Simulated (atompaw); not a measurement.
Cutoff test, Pa (Z = 91), PAW (atompaw)

| Quantity | Value |
| --- | --- |
| Element | protactinium |
| Generator | atompaw 4.2.0.5 |
| Type | PAW |
| Functional | PBE |
| Relativity | scalar-relativistic |
| Frozen core | [Xe] 4f14 5d10 |
| Valence charge | 13 |
| Reference configuration | 5f2 6s2 6p6 6d1 7s0.5 7p0 (charge +1.5) |
| Partial waves | 6s (bound); 7s (bound); 6p (bound); 7p (bound, empty); 6d (bound); 6d channel at 1.55 Ry; 5f (bound); 5f channel at 0.85 Ry |
| Local potential | ultrasoft scheme with l = 4 at 0 Ry, radius 2.90 bohr |
| Core correction | smooth core density matched at 2.40 bohr |
| Augmentation charge | gaussian compensation charge, radius 2.40 bohr; PAW radius 3.00 bohr; waves and projectors: bloechl |

The pseudo-atom Hamiltonian at the reference potential is diagonalised in spherical Bessel functions j_l(qr) that vanish at 20 bohr, with q² up to the cutoff. All-electron valence levels (Ry): 6s -4.0411, 7s -0.8679, 6p -2.3285, 7p -0.5572, 6d -0.7954, 5f -0.8501.

Question: How do the lowest levels (Ry) of each channel move with the cutoff, and are there ghosts?

Answer:

```csv
cutoff (Ry),s #1,s #2,s #3,p #1,p #2,d #1,d #2,f #1,Σ f·Δε (mRy)
8,-4.0236,-0.8671,-0.3275,-2.2970,-0.5500,-0.7894,-0.2708,-0.5926,745.6
12,-4.0399,-0.8679,-0.3278,-2.3258,-0.5566,-0.7952,-0.2722,-0.7736,172.2
18,-4.0411,-0.8679,-0.3278,-2.3285,-0.5572,-0.7954,-0.2723,-0.8360,28.6
21,-4.0411,-0.8679,-0.3278,-2.3285,-0.5572,-0.7954,-0.2723,-0.8436,13.1
30,-4.0411,-0.8679,-0.3278,-2.3285,-0.5572,-0.7954,-0.2723,-0.8497,0.8
40,-4.0411,-0.8679,-0.3278,-2.3285,-0.5572,-0.7954,-0.2723,-0.8500,0.0
400,-4.0411,-0.8679,-0.3278,-2.3285,-0.5572,-0.7954,-0.2723,-0.8501,0.0
```

Result: no extra level below or beside the all-electron valence levels (s, p, d, f tested); 10 mRy is reached at 25 Ry and 1 mRy at 30 Ry.

Time and hardware: the atompaw run behind this took 11 s (wall time) on one thread (processor not recorded).
